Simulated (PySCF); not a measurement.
How methods differ on the ionisation energy of Ds⁷⁵⁺

Ds⁷⁵⁺ [Ar] 3d10 4s2 4p5 (2P) → Ds⁷⁶⁺ [Ar] 3d10 4s2 4p4 (3P), as a difference of total energies. All numbers are calculated (PySCF 2.14, no relativity, point nucleus, in an uncontracted even-tempered set (17 s from 14 bohr⁻², ratio 2.5; 11 p from 19 bohr⁻², ratio 2.5; 7 d from 33 bohr⁻², ratio 2.5; 4 f from 89 bohr⁻², ratio 2.7; 4 g from 130 bohr⁻², ratio 2.7)). Correlated levels: outer shells: [Ne] frozen; virtual orbitals above 40 to 60 times the deepest correlated orbital energy dropped. The calculations carry no spin-orbit coupling.

```tsv
method	ionisation energy (eV)
UHF	5883.9
LDA	5888.6
PBE	5887.8
PBE0	5887.4
r2SCAN	5887.1
B97-3	5887.4
M06	5887.8
MP2 (outer shells)	5885.5
SCS-MP2 (outer shells)	5885.3
```

Spin-orbit coupling is strong in these open shells (close to jj coupling). The scalar numbers leave it out and a first-order estimate fails, so it can dominate the gap to the real levels.

All relativistic terms are absent from these numbers, so their closeness to the reference says little about the methods.

For comparison: 6080 ± 100 eV (theoretical estimate listed by NIST; NIST Atomic Spectra Database, ionization energies).
